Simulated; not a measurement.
Reaction (formal exchange of groups at a C–Si bond): `[SiH3]C[SiH2][SbH2]` + `C=C[SiH3]` → `C=C([SiH3])C[SiH3]` + `[SiH3][SbH2]`

Isolated molecules relaxed with PBE0-D4/def2-TZVP; ΔE leaves out vibrations. CCSD(T)/CBS adds triple-zeta CCSD(T) − MP2 to the extrapolated MP2 energy (def2 sets, frozen cores). DFT in def2-TZVPP. def2 core potentials past Kr. For Sb outer-core shells are correlated without core-valence functions, which leaves a few kJ/mol of doubt a bond. One conformer a species, not always the lowest.

| level | ΔE (kJ/mol) |
| --- | --- |
| LDA (SPW92) | 31.2 |
| ωB97X-V | 39.0 |
| B2PLYP | 39.3 |
| PBE-QIDH | 41.0 |
| BLYP | 35.9 |
| CCSD/def2-SVP | 28.2 |
| MP2/def2-TZVPP | 41.4 |
| MP2/def2-QZVPP | 43.0 |

What does CCSD(T)/CBS give? (Best estimate.)

The program gave: +43.4 kJ/mol. The listed levels differ from it by -12.2, -4.4, -4.1, -2.4, -7.5, -15.2, -2.0, -0.4 kJ/mol.

Largest T1 diagnostic among the species: 0.014.

At CCSD(T), def2-SVP lies −16.5 kJ/mol from the extrapolated value and def2-TZVPP −2.7 kJ/mol. Leaving LDA and LC-ωPBE aside and taking each functional with its dispersion term where it has one, the values, not all of them listed here, spread over 7.4 kJ/mol, from revPBE-D4 to ωB97M-V. LDA lies −5.4 kJ/mol from PBE without D4.

CCSD(T)/CBS has its own doubt, a few kJ/mol and more with outer-core shells, so smaller differences from it don't rank the levels.

Wall times of runs on species here (7 to 15 atoms): revPBE-D4/def2-TZVPP single point (4 runs), 1.4 to 3.7 s each; CCSD(T)/def2-SVP single point (4 runs), 1.4 to 13 s each; wB97M-V/def2-TZVPP single point (4 runs), 6.5 to 21 s each; CCSD(T)/def2-TZVPP single point (4 runs), 19 s to 10 min each. They ran on 2 to 4 threads of Arm Neoverse V1 or Intel Xeon Platinum 8488C (where recorded). Some hosts were shared, so the times are rough. The program was a development build.
